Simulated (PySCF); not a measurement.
PySCF input:

```python
from pyscf import gto, scf, dft

mol = gto.M(
    atom='''
    Ca    0.08875885   -1.41844700   -0.20576368
    Cl    0.91081076    1.02699086   -0.79132355
    Cl   -1.01523293    0.64177031    1.03339847
    ''',
    basis='def2-tzvpd',
    charge=0,
    spin=2,
    verbose=4,
)

mf = dft.UKS(mol, xc='bp86').density_fit(auxbasis='def2-universal-jkfit')
mf.grids.level = 3
mf.conv_tol = 1e-9
mf.max_cycle = 100
mf.max_memory = 1500
mf.kernel()
if not mf.converged:
    mf = mf.newton()
    mf.kernel(mf.make_rdm1())
for _ in range(2):
    mo, _, stable, _ = mf.stability(return_status=True)
    if stable:
        break
    mf.kernel(mf.make_rdm1(mo, mf.mo_occ))
mf.analyze()
```

What final total energy does it print?

-1598.21201 Eh (BP86/def2-TZVPD).
